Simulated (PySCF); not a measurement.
## Computed structure and properties of Pb(CH3)3F

System: Pb(CH3)3F (singlet); start: template (Cs). Method: PySCF 2.14.0, RKS TPSS, Pb def2-SVP with ECP60, C def2-SVP, H def2-SVP, F def2-SVP; non-relativistic Hamiltonian with scalar-relativistic core potentials where named; density fitting; no spin-orbit coupling.

Input of the relaxation:

```python
mol = gto.M(atom='''
Pb     0.00290    -0.00290     0.00290
C      1.26440     1.25860     1.26440
H      1.89370     1.88790     0.63510
H      0.63510     1.88790     1.89370
H      1.89370     0.62930     1.89370
C     -1.25860    -1.26440     1.26440
H     -1.88790    -1.89370     0.63510
H     -0.62930    -1.89370     1.89370
H     -1.88790    -0.63510     1.89370
C      1.26440    -1.26440    -1.25860
H      1.05460    -1.05460    -2.30750
H      2.31330    -1.05460    -1.04880
H      1.05460    -2.31330    -1.04880
F     -1.06960     1.06960    -1.06960''',
    basis={'Pb': 'def2-SVP', 'C': 'def2-SVP', 'H': 'def2-SVP', 'F': 'def2-SVP'},
    ecp={'Pb': 'def2-SVP'},
    charge=0, spin=0)
mf = dft.RKS(mol, xc='TPSS')
mf.grids.atom_grid = (50, 194)
mf = mf.density_fit()  # fitting sets: Pb def2-universal-JKFIT, C def2-universal-JKFIT, H def2-universal-JKFIT, F def2-universal-JKFIT
mf.conv_tol = 1e-08; mf.max_cycle = 55
mf.kernel(dm0)  # dm0: converged density of the start geometry
# quasi-Newton relaxation in Cartesian coordinates to a largest gradient under 0.00045 Eh/bohr, steps kept in the point group
```

Run from Python with OMP_NUM_THREADS=2; the lines above give its settings. Where DIIS fails, smearing, a level shift and second-order steps follow.
It took 2.1 min on 2 threads of Intel(R) Xeon(R) Platinum 8175M CPU @ 2.50GHz (Skylake/Cascade Lake), with other jobs on the host, from the converged density of the start.

Course of the relaxation:

| step | energy above end (eV) | largest force component within the symmetry (eV/Å) |
| --- | --- | --- |
| 0 | 0.8978 | 3.966 |
| 1 | 0.1423 | 0.443 |
| 2 | 0.0657 | 0.185 |
| 3 | 0.0218 | 0.069 |
| 4 | 0.0131 | 0.099 |
| 5 | 0.0077 | 0.099 |
| 6 | 0.0028 | 0.093 |
| 7 | 0.0001 | 0.056 |
| 8 | -0.0001 | 0.020 |
| 9 | 0.0000 | 0.006 |

Relaxed geometry (Cs):

```xyz
14

Pb    0.1754   -0.1754    0.1799
C     1.3415    1.3855    1.3405
H     1.9005    1.9920    0.6117
H     0.6186    2.0087    1.8886
H     2.0303    0.8835    2.0383
C    -1.3855   -1.3415    1.3405
H    -1.9920   -1.9005    0.6117
H    -0.8835   -2.0303    2.0383
H    -2.0087   -0.6186    1.8886
C     1.3403   -1.3403   -1.3804
H     0.9779   -0.9779   -2.3549
H     2.4149   -1.1323   -1.2622
H     1.1323   -2.4149   -1.2622
F    -1.0186    1.0186   -1.0347
```

```
      contact      Å
 Pb1–C2 (CH3)  2.268
 Pb1–C6 (CH3)  2.268
Pb1–C10 (CH3)  2.269
  Pb1–F14 (F)  2.080
```

On the finer grid (75, 302):

```json
{"HOMO": "-6.34 eV", "LUMO": "-1.49 eV", "Dipole about the centre of mass": "3.61 D", "Set of Mulliken populations of Pb1 outside the core potential": "s 3.44, p 7.67, d 10.20", "D3(BJ) dispersion energy (not in the energies)": "-0.341 eV"}
```

```tsv
atom	Mulliken (e)	Löwdin (e)	spin (e)
Pb1	0.69	0.69	0.00
C2	-0.30	-0.22	0.00
H3	0.08	0.04	0.00
H4	0.07	0.04	0.00
H5	0.06	0.03	0.00
C6	-0.30	-0.22	0.00
H7	0.08	0.04	0.00
H8	0.06	0.03	0.00
H9	0.07	0.04	0.00
C10	-0.31	-0.22	0.00
H11	0.09	0.04	0.00
H12	0.07	0.03	0.00
H13	0.07	0.03	0.00
F14	-0.43	-0.36	0.00
```

No frequency check is given for this geometry.

Taking off one CH3 (charge -1, singlet; the rest: singlet) in vacuum, both parts rigid, costs 11.14 eV; the small basis without counterpoise inflates it. Most of it is the attraction of opposite charges; other ways to part are cheaper, and one spin state was tried for the rest.

Rigid scan of CH3 along the line from its metal:

(distance to C2 (Å), energy (eV)): (1.97, 0.718), (2.07, 0.275), (2.17, 0.060), (2.27, 0.000), (2.37, 0.045), (2.47, 0.158), (2.67, 0.499), (2.97, 1.102), (3.37, 1.837), (3.87, 2.521)

Taking off one F (charge -1, singlet; the rest: singlet) in vacuum, both parts rigid, costs 9.90 eV; the small basis without counterpoise inflates it. Most of it is the attraction of opposite charges; other ways to part are cheaper, and one spin state was tried for the rest.

Rigid scan of F along the line from its metal:

| distance to F14 (Å) | energy (eV) |
| --- | --- |
| 1.78 | 1.379 |
| 1.88 | 0.519 |
| 1.98 | 0.110 |
| 2.08 | 0.000 |
| 2.18 | 0.073 |
| 2.28 | 0.264 |
| 2.48 | 0.802 |
| 2.78 | 1.673 |
| 3.18 | 2.636 |
| 3.68 | 3.458 |

One start shape was tried, so this needn't be the lowest isomer.
